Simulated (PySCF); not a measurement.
Molecule: SMILES P[BH2-][N+]#CC, C2H7BNP.

Molfile (atoms numbered from 1):
```
C2H7BNP
     RDKit          3D

 12 11  0  0  0  0  0  0  0  0999 V2000
    2.3695    0.4865   -0.0605 C   0  0  0  0  0  0  0  0  0  0  0  0
    1.0387    0.0167    0.2537 C   0  0  0  0  0  0  0  0  0  0  0  0
   -0.0328   -0.3415    0.4798 N   0  0  0  0  0  0  0  0  0  0  0  0
   -1.4701   -0.7829    0.7283 B   0  0  0  0  0  0  0  0  0  0  0  0
   -2.6719    0.0412   -0.6065 P   0  0  0  0  0  0  0  0  0  0  0  0
    2.3365    1.1420   -0.9438 H   0  0  0  0  0  0  0  0  0  0  0  0
    2.7791    1.0521    0.7892 H   0  0  0  0  0  0  0  0  0  0  0  0
    3.0297   -0.3670   -0.2730 H   0  0  0  0  0  0  0  0  0  0  0  0
   -1.4898   -1.9985    0.6193 H   0  0  0  0  0  0  0  0  0  0  0  0
   -1.7668   -0.4075    1.8513 H   0  0  0  0  0  0  0  0  0  0  0  0
   -1.9166   -0.2354   -1.7922 H   0  0  0  0  0  0  0  0  0  0  0  0
   -2.2037    1.3931   -0.5283 H   0  0  0  0  0  0  0  0  0  0  0  0
  1  2  1  0
  2  3  3  0
  3  4  1  0
  4  5  1  0
  1  6  1  0
  1  7  1  0
  1  8  1  0
  4  9  1  0
  4 10  1  0
  5 11  1  0
  5 12  1  0
M  CHG  2   3   1   4  -1
M  END
```

Spin–spin couplings on one PBE0-D3(BJ)/def2-SVP geometry, PySCF 2.14, gas phase, non-relativistic, equivalent pairs averaged (spin–dipole term only in couplings to heteroatoms); isotopes 31P, 1H, 13C, 11B, 15N; basis pcJ-1.

Problem. How do the couplings (Hz) change with the functional? Times are CPU seconds on shared hosts with different chips, so compare them loosely.

Solution. 
```tsv
functional	functions	1J(P5,H11)	1J(C1,H6)	1J(B4,H9)	1J(C2,N3)	1J(C1,C2)	1J(B4,P5)	1J(N3,B4)	core-s
HF	209	227.5	183.8	140.0	-139.6	131.7	99.1	-28.1	20
LDA	209	116.0	109.1	89.3	-46.4	57.0	-11.9	-6.3	19
PBE	209	118.2	132.0	111.4	-48.4	69.0	0.1	-9.7	27
KT2	209	159.7	140.3	117.4	-40.0	54.8	-3.8	-2.7	28
B3LYP	209	152.4	144.9	120.2	-54.9	77.2	17.9	-10.5	23
PBE0	209	138.3	136.8	113.3	-54.1	74.2	14.9	-10.5	37
B97-2	209	174.5	130.3	115.1	-51.7	74.5	33.9	-14.3	36
BHandHLYP	209	179.7	156.5	126.8	-66.0	87.3	41.7	-12.9	40
CAM-B3LYP	209	140.4	142.6	116.2	-56.9	75.8	20.2	-10.0	51
```

Hardware for the timed runs behind this: one thread of Arm Neoverse V1 or Arm Neoverse V2 (where recorded). Some machines were shared with other jobs.
